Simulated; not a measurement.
Polarisability of neutral radon, [Rn], at imaginary frequency. All-electron calculation, scalar-relativistic Kohn-Sham, LB94 model potential, spin-polarised, spherical densities, finite nucleus; Fermi nuclear charge, rms radius 5.6915 fm. Program: a radial shooting solver on a logarithmic mesh with Libxc functionals. Response by self-consistent Sternheimer equations with the Hartree and adiabatic LDA kernel, the relativistic mass of each level held fixed and spin-orbit coupling left out.

w (hartree)  alpha1(iw) (bohr^3)  alpha2(iw) (bohr^5)
0.00266                    32.80                260.7
0.0143                     32.76                260.5
0.0360                     32.56                259.3
0.0697                     31.95                255.6
0.118                      30.50                246.6
0.186                      27.78                228.9
0.280                      23.60                199.8
0.413                      18.36                159.9
0.605                      12.98                115.0
0.892                      8.361                73.47
1.35                       4.957                41.24
2.12                       2.710                20.04
3.59                       1.300                8.134
6.94                      0.4780                2.497
17.5                      0.1098               0.4365

Static values: alpha1 = 32.80 bohr^3 (4.860 angstrom^3; uncoupled 55.84), alpha2 = 260.7 bohr^5, alpha3 = 4476 bohr^7. C6 = 396.7, C8 = 16470, triple-dipole C9 = 9223 atomic units. One-pole (London) frequency 4 C6 / (3 alpha1^2) = 0.492 hartree, against 0.452 for minus the highest occupied eigenvalue. Recommended static value: 35 bohr^3 (Schwerdtfeger and Nagle, 2023 table).

Timing: the run behind this took 1.7 s of wall time on one thread (processor not recorded).
